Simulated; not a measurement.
Species: Cs I. Configuration: [Kr] 4d10 5s2 5p4 6s1 7s2 (not the ground configuration).

Calculated with a radial shooting solver on a logarithmic mesh with Libxc functionals: non-relativistic Kohn-Sham, PBE, spin-polarised, spherical densities, point nucleus; open shells are filled with parallel spins first (spin-orbit coupling, left out, can overturn this in heavy ions); relativity is left out, which matters for an element this heavy.

Energy parts (eV):
total: -205574.71
kinetic: 205504.18
electron-nucleus: -486550.81
Hartree: 80523.68
exchange-correlation: -5051.76

Orbitals (lengths in bohr, moments of r in powers of bohr):
orbital	occ.	eigenvalue (eV)	<r^4>	<r>
1s up	1	-34248.14	2.632e-06	0.02763
1s down	1	-34248.03	2.632e-06	0.02763
2s up	1	-5243.706	0.0004626	0.1187
2s down	1	-5243.650	0.0004625	0.1187
2p up	3	-4942.196	0.0002997	0.1010
2p down	3	-4942.101	0.0002997	0.1010
3s up	1	-1100.939	0.01888	0.3132
3s down	1	-1100.842	0.01888	0.3132
3p up	3	-972.6880	0.01790	0.3033
3p down	3	-972.5765	0.01789	0.3033
3d up	5	-734.0938	0.01414	0.2739
3d down	5	-733.9881	0.01414	0.2739
4s up	1	-218.6702	0.5112	0.7243
4s down	1	-218.4453	0.5098	0.7241
4p up	3	-172.4672	0.6213	0.7518
4p down	3	-172.2278	0.6179	0.7513
4d up	5	-92.6024	1.062	0.8303
4d down	5	-92.2797	1.043	0.8280
5s up	1	-38.4227	17.02	1.748
5s down	1	-36.5858	17.05	1.745
5p up	3	-26.4285	27.95	1.960
5p down	1	-24.5481	28.62	1.965
6s up	1	-7.5299	520.6	4.117
6s down	0	-6.4547	627.8	4.258
7s up	1	-1.7957	11420	9.105
7s down	1	-1.7817	12110	9.260

The highest occupied level is 7s down at -1.782 eV. The configuration is held as typed, so some empty levels lie below it. Virial ratio -V/T = 2.00034. Summed over all electrons, <r^2> = 244.3 bohr^2, which gives a Langevin (diamagnetic) susceptibility term of -193 x 10^-6 cm^3/mol.

The run behind this took 0.24 s on one thread (processor not recorded).
